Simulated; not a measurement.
A set of 12 reactions (group exchange), with CCSD(T)/CBS values in kJ/mol:

```csv
reaction,ΔE
`N[SiH2]C=[Se]` + `CF` → `FCC=[Se]` + `N[SiH3]`,34.5
`B[CH2][AlH2]` + `[SiH3][SiH2][SiH3]` → `[AlH2][SiH2][SiH2][SiH3]` + `BC`,13.1
`C[O][Al]([OH])[Cl]` + `CCl` → `C[O][Al]([OH])[CH2]Cl` + HCl,164.0
`C=C(F)[NH][AlH2]` + `C[SiH2][SiH](C)Cl` → `C[SiH2][SiH]([AlH2])Cl` + `C=C(F)NC`,181.5
`OB[TeH]` + `CCF` → `CC(F)[TeH]` + `BO`,94.2
`C[SiH2][Se][Se]C` + SiH₄ → `C[Se][Se][SiH3]` + `C[SiH3]`,9.1
`CC(C)[O][Cd][NH2]` + `BS` → `CC(C)BS` + `[NH2][Cd][OH]`,-65.8
`C[O][Al]1[CH2][O]1` + SiH₄ → `[SiH3][Al]1[CH2][O]1` + CH₃OH,104.0
`O[CH2][Ga]([OH])[F]` + CH₄ → `C[CH2][Ga]([OH])[F]` + H₂O,-66.1
`[CH3][Sb]([CH3])[OH]` + SiH₄ → `[CH3][Sb]([CH3])[SiH3]` + H₂O,-13.6
`C=C[SiH2][S][AlH2]` + `CCCCC` → `C=CCCCCC` + `[AlH2][S][SiH3]`,36.4
`BC(Cl)CC` + `[NH2][ZnH]` → `[BH2][Zn][NH2]` + `CCCCl`,29.7
```

Computed with an electronic-structure code on PBE0-D4/def2-TZVP structures; ΔE is electronic, products minus reactants. CCSD(T)/CBS is the MP2 limit (def2-TZVPP, def2-QZVPP) plus CCSD(T) − MP2 in def2-TZVPP, frozen cores. This one scheme is used for every species. Functionals use def2-TZVPP. B3LYP here is the variant with VWN-RPA as its local correlation; programs differ in this. Elements past krypton have def2 core potentials. For Cd, Ga, Sb, Se, Te outer-core shells are correlated without core-valence functions, which leaves a few kJ/mol of doubt a bond. Scalar relativity is left out up to krypton. One conformer a species, not always the lowest. Close contacts that the SMILES don't draw, and that count in the energies: H···Al 2.01 Å in `[AlH2][SiH2][SiH2][SiH3]`; Cl···B 2.13 Å in `BC(Cl)CC`.

**Question.** Give the mean, mean absolute and largest difference (level minus CCSD(T)/CBS, kJ/mol) for: PBE-D4, r2SCAN-D4, B3LYP-D4, ωB97X-V, ωB97M-V, r2SCAN, B3LYP, SCS-MP2/def2-TZVPP, CCSD(T)/def2-TZVPP, MP2/def2-QZVPP, SCS-MP2/def2-QZVPP, HF/CBS(def2), MP2/CBS(def2), CCSD/CBS(def2). (An estimate is asked.)

**Answer.** The program gave:
```csv
level,mean,mean absolute,largest
PBE-D4,-4.0,9.4,-24.5
r2SCAN-D4,2.1,5.1,16.2
B3LYP-D4,2.1,3.8,16.8
ωB97X-V,1.1,4.2,13.3
ωB97M-V,2.6,4.0,11.5
r2SCAN,2.3,5.5,17.0
B3LYP,3.0,7.0,20.5
SCS-MP2/def2-TZVPP,3.9,5.0,14.6
CCSD(T)/def2-TZVPP,1.0,2.6,6.6
MP2/def2-QZVPP,2.7,4.8,12.4
SCS-MP2/def2-QZVPP,3.5,4.3,14.3
HF/CBS(def2),7.0,12.7,22.7
MP2/CBS(def2),2.2,5.2,12.4
CCSD/CBS(def2),0.2,1.9,-5.4
```

The largest T1 diagnostic in the set is 0.017, for `[SiH3][Al]1[CH2][O]1` (customary mark 0.02).

CCSD(T)/CBS is a level of theory with its own doubt, and the functionals carry their triple-zeta basis error, so these figures describe this set and don't rank the functionals.

Wall times of runs on species here (2 to 21 atoms): PBE-D4/def2-TZVPP single point (45 runs), 0.25 to 12 s each on 2 to 4 threads, plus one NVIDIA H100 GPU for 6 of the runs; B97M-V/def2-TZVPP single point (34 runs), 0.55 to 20 s each on 2 to 4 threads, plus one NVIDIA H100 GPU for 3 of the runs; CCSD(T)/def2-QZVPP single point (12 runs), 0.95 to 87 s each on 2 to 4 threads, plus one NVIDIA H100 GPU for 2 of the runs; PBE0-D4/def2-TZVP vibrational analysis (33 runs), 0.8 s to 6.4 min each on 2 to 4 threads, plus one NVIDIA H100 GPU for 2 of the runs. They ran on various AMD EPYC, Arm Neoverse and Intel Xeon processors (where recorded). Some hosts and some GPUs were shared, so the times are rough. The program was a development build.
